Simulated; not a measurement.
Here is a job for the program.
Input:
```yaml
crystal:
  periodic: [false, false, false]
  atoms:
    - {symbol: O, position_ang: [-0.00000000, -0.00000000, -0.60495136]}
    - {symbol: O, position_ang: [0.00000000, 0.00000000, 0.60495136]}
basis:
  gaussian:
    orbitals: STO-3G
hamiltonian:
  xc: cam_b3lyp
```

Problem. Predict the number of basis functions from CAM-B3LYP/STO-3G.

Solution. 10

Problem. Estimate the total energy that CAM-B3LYP/STO-3G returns for this input, which runs O₂ as a closed-shell singlet, not in its triplet ground state.

Solution. -148.1475 Eh
